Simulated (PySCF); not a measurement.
Planning an excited-state job on `C[B-](C=C)([PH3+])C`.

Method: TDDFT B3LYP/def2-SVPD, vertical, gas phase, core orbitals frozen in the response (PySCF 2.14.0, density-fitted response routines). Geometry: GFN2-xTB. Work: 8 singlets by full TDDFT, 3 Tamm–Dancoff triplets, polarisability, density fitting. A driver script takes a list of jobs; this job's settings line and coordinates (Å) are shown.

Command:
```bash
OMP_NUM_THREADS=1 python probes_run.py task.json out
```

Input:
```
{"job": {"kind": "uv", "xc": "B3LYP", "basis": "def2-SVPD", "nstates": 8, "ntriplets": 3}, "charge": 0, "multiplicity": 1}
C      1.943076     0.825482     1.093027
C      1.349618    -0.282490     0.677740
B     -0.052454    -0.390441    -0.071770
C     -1.200638    -1.177989     0.778329
C      0.062513    -0.874639    -1.625706
P     -0.800997     1.459840    -0.229175
H      2.899004     0.843667     1.595808
H      1.484401     1.800786     0.942199
H      1.871984    -1.215953     0.864110
H     -1.347032    -0.757191     1.773835
H     -2.168074    -1.170512     0.273905
H     -0.927509    -2.221323     0.918014
H      0.411497    -1.903072    -1.684848
H     -0.897977    -0.838242    -2.142324
H      0.766117    -0.270678    -2.199814
H     -1.140780     2.240018     0.862062
H     -2.040950     1.484344    -0.840424
H     -0.220558     2.454709    -0.996625
```

Hardware: one thread, Arm Neoverse V2 (aarch64), shared host with 48 logical CPUs at a one-minute load of 14. PySCF's memory limit was set to 1040 MB.

How large is the basis?

220 functions for 56 electrons, with 779 fitting functions; the fitted three-index integrals, 779 × 220 × 221/2 numbers of 8 bytes, come to 140 MiB.

Question: Which is nearest to the wall time?
A. 4.9 min
B. 4.6 s
C. 37 s

Answer: C. The run took 37 s. The SCF took 14 cycles.

Estimate the peak memory.

About 0.86 GiB. Peak memory is the resident size of the whole Python process, interpreter and libraries included.

Times come from a shared host and carry two figures at best.

The run converged: HOMO -6.70 eV, LUMO -0.11 eV; lowest singlet 5.83 eV; lowest triplet 4.54 eV (Tamm–Dancoff); mean polarisability 93.3 au.
